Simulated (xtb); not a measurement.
Here is a job for xtb.
```
$ xtb mol.xyz --gfn 2 --uhf 2 --etemp 1000 --json

# file mol.xyz
1

Ge     0.00000000     0.00000000     0.00000000
```

### Question
What does this run give for the dipole moment, total energy (a free energy at this electronic temperature)?

### Answer

| Property | Result |
|---|---|
| dipole moment | 0.00 D |
| total energy (a free energy at this electronic temperature) | -1.8123 Eh |
